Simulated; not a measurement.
Compare A (`C=C[SiH]1CN1`) with its isomer B (`C=C1[SiH2]N1C`).

Gas-phase electronic energies from the program, PBE0-D4/def2-TZVP geometries. CCSD(T)/CBS adds triple-zeta CCSD(T) − MP2 to the extrapolated MP2 energy (def2 sets, frozen cores). DFT in def2-TZVPP. One conformer a species, not always the lowest.

(1) Which is lower in electronic energy at CCSD(T)/CBS, and by how much? (An estimate is asked.)

(2) Give E(B) − E(A) in kJ/mol with CCSD(T)/def2-TZVPP, r2SCAN-D4, ωB97M-V, PBE0-D4, HF/def2-TZVPP, PBE-D4, MP2/def2-TZVPP. (An estimate is asked.)

Largest T1 diagnostic: 0.013.

## Answers

(1) Computed: A, by 45.8 kJ/mol.

(2) The calculation gave: CCSD(T)/def2-TZVPP 44.4, r2SCAN-D4 34.2, ωB97M-V 42.3, PBE0-D4 32.8, HF/def2-TZVPP 39.9, PBE-D4 29.4, MP2/def2-TZVPP 39.1. None reverses the order clearly.

From PBE to PBE0 (25 % exact exchange), in def2-TZVPP and without D4, E(B) − E(A) moves by +3.3 kJ/mol.

Wall-clock times of runs on species here (12 atoms): PBE0-D4/def2-TZVPP single point (2 runs), 2.2 to 2.3 s each; PBE0-D4/def2-TZVP vibrational analysis, 2.1 min. They ran on 4 threads of Intel Xeon Platinum 8488C (where recorded). Some hosts were shared with other jobs. The program was a development build.
